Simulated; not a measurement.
Basis sets compared for GaMe2Br (C2H6BrGa). Total charge 0; singlet. Geometry r2SCAN-D4/def2-SVP. The program on 4 threads of Arm Neoverse V2 on a shared host; times are rough, and most runs start from earlier orbitals.

```tsv
atom	x (Å)	y (Å)	z (Å)
Ga1	0.540	-0.006	-0.050
C2	-0.135	0.788	1.605
H3	-0.661	0.022	2.199
H4	-0.865	1.582	1.379
H5	0.678	1.209	2.213
C6	-0.446	-0.784	-1.549
H7	-1.027	0.002	-2.060
H8	-1.165	-1.538	-1.188
H9	0.230	-1.251	-2.279
Br10	2.850	-0.022	-0.270
```

Binding counts from free atoms (Ga doublet, C triplet, H doublet, Br doublet) in the same basis, without a counterpoise term.

```
              level  functions  energy (Eh)  HOMO (eV)  LUMO (eV)  binding per atom (eV)  wall time
    PBE-D4/def2-SVP        122   -4577.4918      -6.20      -1.65                   3.60     0.85 s
   PBE-D4/def2-TZVP        194   -4578.1432      -6.37      -1.77                   3.59      1.4 s
r2SCAN-D4/def2-TZVP        194   -4578.8600      -6.67      -1.52                   3.57      3.2 s
   PBE0-D4/def2-SVP        122   -4577.6431      -7.49      -0.90                   3.58      1.4 s
  PBE0-D4/def2-TZVP        194   -4578.2895      -7.60      -0.98                   3.56      2.4 s
```

Q: Estimate the rows for PBE-D4/def2-TZVPD, r2SCAN-D4/def2-TZVPD, PBE0-D4/def2-TZVPD.

A: 
| level | functions | energy (Eh) | HOMO (eV) | LUMO (eV) | binding per atom (eV) | wall time |
| --- | --- | --- | --- | --- | --- | --- |
| PBE-D4/def2-TZVPD | 239 | -4578.1444 | -6.40 | -1.79 | 3.59 | 2.2 s |
| r2SCAN-D4/def2-TZVPD | 239 | -4578.8610 | -6.68 | -1.53 | 3.57 | 4.5 s |
| PBE0-D4/def2-TZVPD | 239 | -4578.2906 | -7.62 | -0.99 | 3.56 | 3.5 s |
